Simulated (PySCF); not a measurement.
These compounds are isomers of formula C₂H₁₀OSi₄.

A. `C#C[Si@@H]([SiH3])O[SiH2][SiH3]`
B. SMILES C[Si@H]1[SiH2][Si@@H](C=O)[SiH2]1
C. `C#C[Si@@H](O)[SiH]([SiH3])[SiH3]`
D. `InChI=1S/C2H10OSi4/c1-2-7(4,5)6-3/h1,3H,6H2,4-5H3`
E. `[SiH3]C#C[SiH2][SiH2]O[SiH3]`

Spectrum 1. ¹H NMR (300 MHz, computed): δ 5.77 (m, 1H), 3.72 (d, 3H), 3.66 (d, 3H), 3.07 (m, 1H), 2.26 (d, 1H), 1.15 (br s, 1H). ¹³C{¹H} NMR (computed): δ 105.5 (CH), 91.8 (C).

Spectrum 2. ¹H NMR (300 MHz, computed): δ 5.69 (m, 1H), 5.65 (m, 1H), 5.64 (m, 1H), 3.55 (m, 3H), 3.46 (d, 3H), 2.26 (d, 1H). ¹³C{¹H} NMR (computed): δ 106.2 (CH), 91.9 (C).

Spectrum 3. ¹H NMR (300 MHz, computed): δ 5.62 (t, 2H), 5.18 (s, 3H), 4.29 (t, 2H), 4.28 (s, 3H). ¹³C{¹H} NMR (computed): δ 117.0 (C), 114.4 (C).

Spectrum 4. ¹H NMR (300 MHz, computed): δ 13.14 (d, 1H), 5.02 (m, 1H), 4.93 (m, 1H), 4.19 (m, 2H), 3.99 (m, 2H), 0.88 (d, 3H). ¹³C{¹H} NMR (computed): δ 261.0 (CH), -7.2 (CH3).

Spectrum 5. ¹H NMR (300 MHz, computed): δ 5.55 (s, 2H), 3.64 (s, 6H), 2.02 (s, 1H), 0.97 (br s, 1H). ¹³C{¹H} NMR (computed): δ 107.7 (CH), 84.8 (C).

[PySCF 2.14: shieldings: GIAO PBE0/pcSseg-1; GFN2-xTB geometry; a single conformation; no solvent; non-relativistic; one averaged value for each set of equivalent atoms]

References, each an isolated molecule treated in the same way: ¹H and ¹³C vs TMS. Where no couplings were computed, multiplicities follow the n + 1 count of equivalent neighbours, and m marks all less simple cases (inequivalent or close neighbours, rings, F or P nearby). Shifts are as computed. Against solution values, carbons near 30 ppm lie about +3 ppm off and those near 130 ppm about +5 ppm. Of 1309 compounds with measured shifts, 239 miss one by over three times the rms of a fit or turn the order of signals round; such compounds aren't used in these exercises. OH and NH positions are gas-phase values without hydrogen bonding to other molecules.

Q: Which spectrum belongs to which compound?

A: 1–C, 2–A, 3–E, 4–B, 5–D.

- Spectrum 1 (C): 2 ¹³C signals; δC 91.8 is an alkyne carbon; δH 2.26 is the hydrogen on a terminal alkyne carbon.
- Spectrum 2 (A): 2 ¹³C signals; δC 91.9 is an alkyne carbon; δH 2.26 is the hydrogen on a terminal alkyne carbon.
- Spectrum 3 (E): 2 ¹³C signals; δC 117.0 is an alkyne carbon; δC 114.4 is an alkyne carbon.
- Spectrum 4 (B): 2 ¹³C signals; δC -7.2 is a methyl carbon bonded to Si; δH 0.88 is the hydrogen on a methyl carbon bonded to Si.
- Spectrum 5 (D): 2 ¹³C signals; δC 84.8 is an alkyne carbon; δH 2.02 is the hydrogen on a terminal alkyne carbon.

Time and hardware: 5 timed runs behind this (PBE0/pcSseg-1 NMR shielding; inputs of 17 atoms) took 36 to 65 s of wall time each (median 49 s), on one thread of Arm Neoverse N1 or Arm Neoverse V1. The hosts were shared with other jobs, which can slow a run.
